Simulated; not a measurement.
The structure below was handed to an optimiser as a first guess. C3H4O, drawn as [C]=COC.

```xyz
8

C     -1.3467    -0.1585    -0.0702
O     -0.0711    -0.6197    -0.3870
C      1.0937     0.0805     0.0267
C     -2.4097    -0.8366    -0.4723
H     -1.4797     0.7508     0.5029
H      1.9925    -0.4614    -0.3326
H      1.0938     1.1047    -0.4029
H      1.1272     0.1401     1.1353
```
Charge 0, spin multiplicity 1.

Calculation: PBE0-D3(BJ)/def2-TZVP, restricted.

After 22 energy evaluations the energy has fallen by 58.3 kcal/mol and it rearranges, SMILES C#COC. Against the intended bonding: No longer counted as bonds: C1–H5 (1.08 → 2.26 Å). Newly counted as bonds: C4–H5 (2.08 → 1.06 Å). The end point (Cs): minimum.

Final geometry:
Distances (Å): C1–O2 1.291, C1–C4 1.200, O2–C3 1.432, C3–H6 1.088, C3–H7 1.092, C3–H8 1.092, C4–H5 1.062; angles (°): O2–C1–C4 178.7, C1–O2–C3 114.7, O2–C3–H6 106.0, O2–C3–H7 110.0, O2–C3–H8 110.0, H6–C3–H7 110.4, H6–C3–H8 110.4, H7–C3–H8 110.0, C1–C4–H5 179.2.

Another start of this set ends 46.3 kcal/mol lower at this level (CC=C=O; Cs). Bonds are judged by distance (1.2 times the sum of covalent radii, 1.32 for bridging hydrogen, 1.5 where pieces are held stiffly; atoms across a flat four-ring of two O, N, S or halogen bridges, and doubly bridged s-block atoms, are not joined).
